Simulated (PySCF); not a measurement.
Compound: C4H8GeO2S2.
Numbering: `[CH3:1][C:2](=[O:3])[O:4][C@@H:5]1[CH2:6][S:7][GeH2:8][S:9]1` (hydrogens: H10, H11, H12 on C1; H13 on C5; H14, H15 on C6; H16, H17 on Ge8)

Computed with PySCF at PBE0/pcSseg-1, non-relativistic, on one gas-phase PBE0-D3(BJ)/def2-SVP geometry that isn't relaxed in the solvent. The solvent is an IEF-PCM continuum (cavity from Bondi-type radii × 1.2). The model holds no explicit solvent molecules, cavitation or dispersion. Spin–orbit coupling is left out although an atom past zinc is present.

Gas phase at PBE0/pcSseg-1: HOMO -7.15 eV, LUMO -0.47 eV, dipole 1.40 D.

Problem. What does the continuum do to the energy, the frontier levels and the dipole at PBE0/pcSseg-1 in dichloromethane and acetone?

Solution. 
```csv
solvent,ε,E(solvent) − E(gas) (kJ/mol),polarisation term (kJ/mol),distortion of the solute (kJ/mol),HOMO (eV),LUMO (eV),dipole (D)
dichloromethane,8.93,-25.35,-27.79,2.44,-7.15,-0.41,1.67
acetone,20.49,-28.20,-31.22,3.02,-7.16,-0.41,1.69
```

The polarisation term is half the interaction of the solute with the surface charges that it induces; the rest is the cost of distorting the solute's density. The sum is the electrostatic part of solvation alone. From dichloromethane to acetone the lowering changes by a factor 1.11, Onsager's factor (ε − 1)/(2ε + 1) by 1.10 and ε itself by 2.3.

Problem. Which radius a makes the point-dipole formula ΔE = −[(ε − 1)/(2ε + 1)]·μ²/a³ give the value in acetone, with the gas-phase dipole?

Solution. μ = 0.551 au and |ΔE| = 0.01074 Eh give a = 1.25 Å; the farthest nucleus lies 4.33 Å from the centroid of the nuclei, so such a sphere wouldn't even hold the nuclei. The formula assumes a rigid point dipole at the centre of a sphere.

Problem. Which Mulliken charges (PBE0/pcSseg-1) respond most in acetone (means over atoms taken as equivalent)?

Solution. 
```
atoms                      environment  gas (e)  solvent (e)  change
   S7        sulfur bonded to C and Ge   -0.164       -0.215  -0.051
   S9        sulfur bonded to C and Ge   -0.084       -0.126  -0.042
   O3            ester carbonyl oxygen   -0.411       -0.452  -0.041
  H15               methylene hydrogen   +0.179       +0.195  +0.016
   C2            ester carbonyl carbon   +0.383       +0.398  +0.015
  H16                    Ge–H hydrogen   +0.027       +0.042  +0.015
  Ge8  germanium bonded to 2 S and 2 H   +0.261       +0.277  +0.016
  H17                    Ge–H hydrogen   +0.026       +0.041  +0.015
```

Problem. Which Mayer bond orders change most in acetone?

Solution. 
```
  bond  length (Å)    gas  solvent  change
 C2–O3       1.202  1.940    1.909  -0.031
S7–Ge8       2.227  1.008    0.987  -0.021
Ge8–S9       2.237  0.969    0.950  -0.019
 C6–S7       1.825  0.984    0.966  -0.018
 S9–C5       1.815  1.054    1.037  -0.017
 C1–C2       1.497  1.009    1.019  +0.010
 C5–C6       1.519  0.980    0.986  +0.006
C1–H12       1.101  0.938    0.932  -0.006
```

Time and hardware: 3 timed runs behind this (PBE0/pcSseg-1 NMR shielding; inputs of 17 atoms) needed 1.7 to 2.1 min of wall time each, on one thread of Arm Neoverse N1. The hosts were shared with other jobs, which can slow a run.
